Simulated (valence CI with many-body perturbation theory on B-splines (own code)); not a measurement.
**Th17+: calculated level list**

Computed by configuration interaction combined with many-body perturbation theory (CI+MBPT): five valence electrons over a frozen Dirac-Fock core [Xe] 4f14, radial functions for each j: 7 s, 7 p, 8 d, 6 f, 4 g, 1 h, with the one-electron correlation potential Σ1 (screened to all orders), the two-electron term Σ2, the three-electron term Σ3, Breit, model QED; selected single and double excitations, second order for the rest, scaled by the run's own slope (own B-spline code, finite nucleus).

No measured levels were compared; by estimate terms of the open shell hold to 2 to 4 % of their energy, and close levels can change places. Among the levels kept, up to 780 cm⁻¹ of a level comes from second order outside the variational space, and about a tenth of that is noise between levels of different J, which matters for small intervals. Excitations out of the core, of the other parity, are not computed and may begin above about 70.2 eV (a cautious bound); beyond it only levels of the ground parity were kept, without lifetimes.

Levels 46 to 90 of 99, with energies above the lowest level, (5d3/2^4 5d5/2) J=5/2. "Leading %" is the weight of the configuration and term that name the level; weights of strongly mixed levels are sums over their largest components and can fall short. In the jj column 3d3/2^4 stands for four electrons in 3d with j = 3/2.

```
No.  Configuration  Term     J  E (cm⁻¹)  Leading %      g                 Leading jj
 46         5d4 6s    2F   5/2    780490         26  0.986    5d3/2^3 5d5/2 6s (91 %)
 47         5d4 6s    6D   1/2    814850         39  2.235  5d3/2^2 5d5/2^2 6s (92 %)
 48         5d4 6s    6D   5/2    815700         34  1.353  5d3/2^2 5d5/2^2 6s (79 %)
 49         5d4 6s    6D   9/2    815950         39  1.246  5d3/2^2 5d5/2^2 6s (91 %)
 50         5d4 6s    6D   7/2    818300         40  1.248  5d3/2^2 5d5/2^2 6s (79 %)
 51         5d4 6s    4D   3/2    822820         31  1.010  5d3/2^2 5d5/2^2 6s (90 %)
 52         5d4 6s    4H   7/2    826960         35  1.068  5d3/2^2 5d5/2^2 6s (97 %)
 53         5d4 6s    4H  11/2    827240         62  1.166  5d3/2^2 5d5/2^2 6s (99 %)
 54         5d4 6s    4D   5/2    828060         49  1.044  5d3/2^2 5d5/2^2 6s (95 %)
 55         5d4 6s    4P   3/2    833930         44  1.450  5d3/2^2 5d5/2^2 6s (93 %)
 56         5d4 6s    4H  13/2    834120         54  1.160  5d3/2^2 5d5/2^2 6s (97 %)
 57         5d4 6s    2H   9/2    835320         40  1.015  5d3/2^2 5d5/2^2 6s (96 %)
 58         5d4 6s    4D   1/2    838560         60  0.481  5d3/2^2 5d5/2^2 6s (95 %)
 59         5d4 6s    4F   5/2    840590         41  1.190  5d3/2^2 5d5/2^2 6s (94 %)
 60         5d4 6s    4D   7/2    841570         29  1.213  5d3/2^2 5d5/2^2 6s (94 %)
 61         5d4 6s    2I  11/2    841810         51  1.013  5d3/2^2 5d5/2^2 6s (99 %)
 62         5d4 6s    2G   9/2    843340         50  1.134  5d3/2^2 5d5/2^2 6s (96 %)
 63         5d4 6s    2G   7/2    846610         68  0.953  5d3/2^2 5d5/2^2 6s (96 %)
 64         5d4 6s    2P   3/2    849020         29  0.930  5d3/2^2 5d5/2^2 6s (90 %)
 65         5d4 6s    2F   5/2    849670         43  1.064  5d3/2^2 5d5/2^2 6s (94 %)
 66         5d4 6s    4P   5/2    865190         36  1.246  5d3/2^2 5d5/2^2 6s (92 %)
 67         5d4 6s    4F   3/2    865380         51  0.725  5d3/2^2 5d5/2^2 6s (93 %)
 68         5d4 6s    4F   9/2    865740         64  1.300  5d3/2^2 5d5/2^2 6s (81 %)
 69         5d4 6s    2F   7/2    876050         37  1.153  5d3/2^2 5d5/2^2 6s (81 %)
 70         5d4 6s    2D   5/2    886710         35  1.322  5d3/2^2 5d5/2^2 6s (83 %)
 71         5d4 6s    2G   9/2    888850         29  1.216    5d3/2 5d5/2^3 6s (76 %)
 72         5d4 6s    4F   7/2    889460         31  1.250    5d3/2 5d5/2^3 6s (82 %)
 73         5d4 6s    2P   3/2    891520         33  1.130  5d3/2^2 5d5/2^2 6s (85 %)
 74         5d4 6s    2F   5/2    896800         26  1.045    5d3/2 5d5/2^3 6s (95 %)
 75         5d4 6s    4G  11/2    896870         62  1.208    5d3/2 5d5/2^3 6s (99 %)
 76         5d4 6s    4D   7/2    897030         32  1.064    5d3/2 5d5/2^3 6s (91 %)
 77         5d4 6s    4D   1/2    899740         61  0.743    5d3/2 5d5/2^3 6s (94 %)
 78         5d4 6s    2D   3/2    900390         35  1.245    5d3/2 5d5/2^3 6s (86 %)
 79         5d4 6s    2I  13/2    901280         54  1.145    5d3/2 5d5/2^3 6s (97 %)
 80         5d4 6s    4P   1/2    906180         44  1.973  5d3/2^2 5d5/2^2 6s (51 %)
 81         5d4 6s    2G   9/2    907810         55  1.074    5d3/2 5d5/2^3 6s (97 %)
 82         5d4 6s    2H  11/2    908870         50  1.028    5d3/2 5d5/2^3 6s (99 %)
 83         5d4 6s    4P   5/2    913470         37  1.236    5d3/2 5d5/2^3 6s (85 %)
 84         5d4 6s    2F   7/2    916300         36  1.201    5d3/2 5d5/2^3 6s (96 %)
 85         5d4 6s    4F   3/2    916470         44  0.853    5d3/2 5d5/2^3 6s (94 %)
 86         5d4 6s    2F   5/2    920650         41  1.000    5d3/2 5d5/2^3 6s (95 %)
 87         5d4 6s    2S   1/2    933930         69  2.041    5d3/2 5d5/2^3 6s (53 %)
 88         5d4 6s    4P   3/2    936450         70  1.571    5d3/2 5d5/2^3 6s (94 %)
 89         5d4 6s    4F   7/2    937240         49  1.170    5d3/2 5d5/2^3 6s (98 %)
 90         5d4 6s    2G   9/2    941410         73  1.146    5d3/2 5d5/2^3 6s (94 %)
```

Where two levels of one J and parity lie close, their mixing, g and order are uncertain.

Time and hardware: the run behind this took 24 min (wall time) on one thread of Intel Xeon at 2.3 GHz. The host was shared with other jobs, which can slow a run.
